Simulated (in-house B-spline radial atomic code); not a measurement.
## Neutral nobelium: [Rn] 5f14 7s1 (8d3/2)1 (an excited or competing configuration)

Method: Dirac-Hartree-Fock, average of the jj configuration, Fermi nucleus of rms radius 5.89892 fm. Calculated with a B-spline radial code for spherical atoms.

Z_r = [3n² - l(l+1)]/(2<r>); Z_e = n√(-2ε); the last column is Slater's effective charge. Values are occupation-weighted means over j. An effective charge above Z reflects the relativistic contraction of the inner shells.

```csv
shell,electrons,ε (eV),<r> (bohr),Z_r,Z_e,Slater
1s,2,-150390,0.01162,129.09,105.14,101.70
2s,2,-29470,0.04783,125.45,93.08,97.85
2p,6,-24177,0.04588,108.99,84.31,97.85
3s,2,-7771.5,0.1252,107.79,71.70,90.75
3p,6,-6295.4,0.1308,95.59,64.53,90.75
3d,10,-4922.9,0.1217,86.27,57.06,80.85
4s,2,-2144.6,0.2699,88.92,50.22,74.25
4p,6,-1650.5,0.2922,78.71,44.06,74.25
4d,10,-1136.4,0.3049,68.87,36.56,62.85
4f,14,-664.99,0.2943,61.15,27.96,51.45
5s,2,-516.95,0.5504,68.13,30.82,44.35
5p,6,-353.69,0.6194,58.93,25.49,44.35
5d,10,-174.91,0.7225,47.75,17.93,30.85
6s,2,-81.262,1.228,43.99,14.66,12.35
6p,6,-39.908,1.549,34.22,10.28,12.35
5f,14,-19.141,1.038,30.35,5.93,19.45
7s,1,-10.52,3.625,20.27,6.16,3.20
8d,1,-0.67762,26.96,3.45,1.79,1.00
```

The least bound orbital is 8d3/2 at -0.6776 eV, and it is also the most diffuse (<r> = 26.96 bohr).

For the 1s electron the small component carries 16.3 % of the norm, the zero-frequency Breit interaction raises the level by 739.1 eV, self-energy by 541.3 eV, and vacuum polarisation lowers it by 159.3 eV.

The calculation behind this took 6.4 s on one thread (processor not recorded).
